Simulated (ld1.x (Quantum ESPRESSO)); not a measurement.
**U (Z = 92) TM: all-electron and pseudo phase curves**

```json
{
 "Element": "U",
 "Generator": "ld1.x (Quantum ESPRESSO) 7.5",
 "Type": "norm-conserving Troullier–Martins (Kleinman–Bylander form)",
 "Functional": "Wu–Cohen",
 "Relativity": "fully relativistic",
 "Frozen core": "[Rn]",
 "Valence charge": "6",
 "Reference configuration": "5f3 6d1 7s2 7p0",
 "Partial waves": "7s (bound): rc 3.60 bohr; 7p (bound, empty): rc 4.20 bohr; 5f (bound): rc 1.25 bohr; 6d (bound): rc 3.15 bohr",
 "Local potential": "the d channel",
 "Core correction": "Bessel-smoothed model core inside 0.65 bohr"
}
```

Open shells are filled in proportion to 2j + 1 (rel_dist='average').

The phase is arctan(r·u′/u) with u = r·R(r), unwrapped; energies in Ry, scanned from -2 to 5 Ry. A pole is an energy at which the radial function vanishes at the test radius. The pseudo phase is shifted by a multiple of π to meet the all-electron one at the reference energy, and phase errors are pseudo minus all-electron; the curves can meet again beyond the range given. Levels narrower than the energy grid can be missing from the lists of poles.

```csv
channel,radius (bohr),reference energy (Ry),"poles, all-electron","poles, pseudo",unbroken range about the reference energy with phases within 0.05 rad,phase error 1 Ry above the reference energy (rad)
s,4.52,-0.31,"0.16, 3.11","-0.74, 0.17, 2.71",-0.7 to 1.2,+0.002
p1/2,4.52,-0.12,"0.67, 3.78","0.38, 0.93, 3.85",below 0.3,-3.070
p3/2,4.52,-0.07,"-1.53, 1.00, 4.32","0.01, 1.11, 3.74",-1.5 to 0.0,-3.115
d3/2,4.52,-0.20,"-0.03, 2.15","0.01, 2.13",not even at the reference energy,+0.155
d5/2,4.52,-0.16,"0.04, 2.24","0.01, 2.13",not even at the reference energy,-0.192
f5/2,4.52,-0.27,"-0.26, 1.55, 4.23","-0.26, 1.61, 4.68",below 0.6,+0.067
f7/2,4.52,-0.21,"-0.19, 1.57, 4.27","-0.19, 1.64, 4.72",below 0.6,+0.055
```

Note: ghost state, extra bound levels that the all-electron valence spectrum of the same l lacks: s at -10.1 eV. A true bound ghost makes a file unfit for plane-wave use. The potential misses its own reference levels by up to 0.3 eV.

Phases in the p3/2 channel:

```tsv
E (Ry)	all-electron	pseudo
-2.00	1.394	-1.741
-1.52	-1.649	-1.771
-1.04	-1.809	-1.824
-0.56	-1.933	-1.948
-0.08	-2.602	-2.602
0.40	-4.429	-7.512
0.88	-4.681	-7.795
1.36	-4.788	-7.909
1.84	-4.914	-8.041
2.32	-5.423	-8.928
2.80	-7.461	-10.780
3.28	-7.722	-10.933
3.76	-7.801	-10.998
4.24	-7.848	-11.050
4.72	-7.885	-11.123
```

The phases are scanned on a grid, which can step over a narrow ghost, so a range of agreement may be shorter than given.

Time and hardware: the calculation behind this took 3.6 s of wall time on one thread (processor not recorded).
